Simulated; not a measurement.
Sn(eta1-allyl)H3 (C3H8Sn), relaxed as a singlet with RKS r2SCAN-D4/def2-SVP, starting from the GFN2-xTB geometry. Force threshold 0.02 eV/Å.

In the def2 sets Sn takes a core potential; there is no spin–orbit coupling. Another isomer (singlet) lies 0.06 eV lower at PBE0-D4/def2-TZVP; other spin states weren't run for this one.

Start:

Cartesian coordinates in Å:
```
C -0.7128 -0.0581 0.5416
C -0.7395 -0.3062 -0.9145
C -0.3596 -1.4396 -1.4781
Sn 1.0153 1.1534 1.0973
H -1.6032 0.4791 0.8622
H -0.6531 -0.9929 1.0947
H -1.0785 0.5189 -1.5261
H -0.0194 -2.2741 -0.8875
H -0.3887 -1.5849 -2.5439
H 0.9586 2.6821 0.4360
H 2.4347 0.4658 0.5674
H 1.1462 1.3565 2.7509
```

```csv
step,energy (eV),largest force component (eV/Å),SCF passes
1,-9068.9763,0.769,26
2,-9069.0622,0.392,30
3,-9069.0934,0.131,30
4,-9069.0944,0.114,29
5,-9069.0964,0.055,30
6,-9069.0968,0.033,23
7,-9069.0981,0.025,30
8,-9069.0991,0.035,30
9,-9069.0996,0.027,31
10,-9069.0999,0.030,30
11,-9069.1002,0.032,32
12,-9069.1004,0.013,32
```

Force components are those of the run's own axes.

End:

Cartesian coordinates in Å:
```
C -0.667 -0.097 0.586
C -0.736 -0.300 -0.885
C -0.391 -1.421 -1.538
Sn 1.033 1.172 1.113
H -1.562 0.415 0.977
H -0.543 -1.048 1.130
H -1.078 0.563 -1.474
H -0.041 -2.311 -1.002
H -0.449 -1.484 -2.628
H 0.958 2.621 0.199
H 2.480 0.336 0.735
H 0.996 1.553 2.788
```

By distances, no bond broke or formed. The bond that changes most is Sn4–H11, from 1.66 to 1.71 Å (atoms count from 1).

No frequencies were taken in this run, so the end may be a saddle point.

Hardware: 2 threads of AMD EPYC 9R14 on a shared host. Wall time 26 s.
